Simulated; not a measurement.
Reaction (formal exchange of groups at the Al–O bond): `[OH][AlH2]` + `NC[SiH3]` → `NC[SiH2][AlH2]` + H₂O

Isolated molecules relaxed with PBE0-D4/def2-TZVP; ΔE leaves out vibrations. CCSD(T)/CBS is the MP2 limit (def2-TZVPP, def2-QZVPP) plus CCSD(T) − MP2 in def2-TZVPP, frozen cores. This one scheme is used for every species. DFT in def2-TZVPP. B3LYP here is the variant with VWN-RPA as its local correlation; programs differ in this. One conformer a species, not always the lowest.

Q: Is it downhill or uphill in electronic energy at CCSD(T)/CBS, and by how much? (Estimate.)

A: Computed: Uphill: ΔE = +141.0 kJ/mol.

Q: What do these levels give: PBE-D4, B3LYP-D4, ωB97X-V, PBE, B3LYP, HF/def2-TZVPP, MP2/def2-TZVPP, SCS-MP2/def2-TZVPP, CCSD(T)/def2-TZVPP, MP2/def2-QZVPP, HF/CBS(def2), CCSD/CBS(def2)? (Best estimate.)

A: the program gave: PBE-D4 123.5, B3LYP-D4 145.8, ωB97X-V 143.6, PBE 126.4, B3LYP 150.3, HF/def2-TZVPP 160.4, MP2/def2-TZVPP 152.8, SCS-MP2/def2-TZVPP 155.4, CCSD(T)/def2-TZVPP 142.9, MP2/def2-QZVPP 152.1, HF/CBS(def2) 161.7, CCSD/CBS(def2) 143.2 kJ/mol.

Largest T1 diagnostic among the species: 0.012.

In def2-TZVPP, CCSD(T) changes the Hartree–Fock value by −17.5 kJ/mol (the triples alone add −2.2 kJ/mol) and MP2 changes it by −7.6 kJ/mol. The D4 term adds −4.5 kJ/mol with B3LYP and −2.8 kJ/mol with PBE0; it sums over pairs of atoms, weighted by their polarisabilities, and B3LYP, whose exchange is more repulsive, gets the larger term.

Wall times of runs on species here (3 to 12 atoms): PBE0-D4/def2-TZVPP single point (4 runs), 0.2 to 2.1 s each on 2 to 4 threads; PBE0-D4/def2-TZVP vibrational analysis (3 runs), 0.8 to 81 s each on 2 threads. The processor was Arm Neoverse V2 (where recorded). Some hosts were shared, so the times are rough. The program was a development build.
